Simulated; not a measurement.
Ionisation of neutral thorium, [Rn] 6d2 7s2, to [Rn] 6d1 7s2 as the strength of local exchange is varied. Calculated with a radial shooting solver on a logarithmic mesh with Libxc functionals: scalar-relativistic Kohn-Sham, Slater X-alpha exchange (alpha = 2/3 is LDA exchange), no correlation, spin-unpolarised, spherical densities, finite nucleus; Fermi nuclear charge, rms radius 5.7848 fm.

| alpha | E(Th) (hartree) | exchange (hartree) | IE (eV) | -e of the level emptied (eV) | <r> of it (bohr) |
|---|---|---|---|---|---|
| 0.597 | -26365.3868 | -384.8312 | 4.761 | 1.823 (6d) | 3.334 |
| 0.6 | -26367.3353 | -386.7935 | 4.783 | 1.841 (6d) | 3.329 |
| 0.604 | -26369.9335 | -389.4104 | 4.813 | 1.866 (6d) | 3.323 |
| 0.667 | -26410.8894 | -430.6923 | 5.298 | 2.258 (6d) | 3.227 |
| 0.842 | -26524.9883 | -546.0211 | 6.753 | 3.478 (6d) | 3.006 |
| 0.864 | -26539.3667 | -560.5879 | 6.947 | 3.644 (6d) | 2.982 |
| 0.877 | -26547.8667 | -569.2027 | 7.063 | 3.744 (6d) | 2.968 |

NIST Atomic Spectra Database: 6.307 eV (measured). The Delta-SCF value meets it near alpha = 0.79. Spin polarisation and multiplet splitting are left out, so open shells lie too high by an amount that depends on their filling. Spin-orbit splitting is averaged out at the scalar-relativistic level.

Beside tabulated values, note that spin-unpolarised runs miss the spin-polarisation part of the exchange energy of open shells, and scalar-relativistic runs lack spin-orbit coupling.

Cost: 14 timed runs behind this took 0.19 to 0.21 s of wall time each (median 0.21 s), on one thread (processor not recorded).
